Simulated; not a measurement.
Reactions of `[CH3][In]([Cl])[C]#N`.

Program: an electronic-structure code. Geometries: PBE0-D4/def2-TZVP. ΔE: electronic, gas phase. CCSD(T)/CBS is the MP2 limit (def2-TZVPP, def2-QZVPP) plus CCSD(T) − MP2 in def2-TZVPP, frozen cores. This one scheme is used for every species. Functionals use def2-TZVPP. Elements past krypton have def2 core potentials. For Br, In outer-core shells are correlated without core-valence functions, which leaves a few kJ/mol of doubt a bond. Scalar relativity is left out up to krypton. Each species was taken in one conformer, which may not be the lowest.

| reaction | PBE0-D4 (kJ/mol) | MP2/CBS(def2) (kJ/mol) |
| --- | --- | --- |
| `[CH3][In]([Cl])[C]#N` + `CCO` → `CC[O][In]([CH3])[Cl]` + `C#N` | 7 | -4 |
| `[CH3][In]([Cl])[C]#N` + H–F → `N#[C][In]([F])[Cl]` + CH₄ | -47 | -42 |
| `[CH3][In]([Cl])[C]#N` + `OC1CC1` → `[CH3][In]([OH])[Cl]` + `N#CC1CC1` | -72 | -85 |
| `[CH3][In]([Cl])[C]#N` + HCl → `N#[C][In]([Cl])[Cl]` + CH₄ | -112 | -110 |
| `[CH3][In]([Cl])[C]#N` + `Brc1ccc[nH]1` → `[CH3][In]([Cl])[Br]` + `N#Cc1ccc[nH]1` | -177 | -166 |
| `[CH3][In]([Cl])[C]#N` + NH₃ → `N#CN` + `[CH3][InH][Cl]` | 63 | 95 |
| `[CH3][In]([Cl])[C]#N` + SiH₄ → `[CH3][In]([SiH3])[Cl]` + `C#N` | -5 | 6 |

(1) Give the CCSD(T)/CBS values in the same order. (Best estimate.)

Largest T1 diagnostic: 0.016, for `N#[C][In]([F])[Cl]`.

Results:

(1) The program gave: -2, -47, -74, -110, -163, 92, 5 kJ/mol.

Wall times of runs on species here: PBE0-D4/def2-TZVP vibrational analysis (19 runs), 1.2 s to 3.9 min each. They ran on 2 to 4 threads of various AMD EPYC, Arm Neoverse and Intel Xeon processors (where recorded), plus one NVIDIA H100 GPU for one of the runs. Some shared hosts and GPUs; development build.
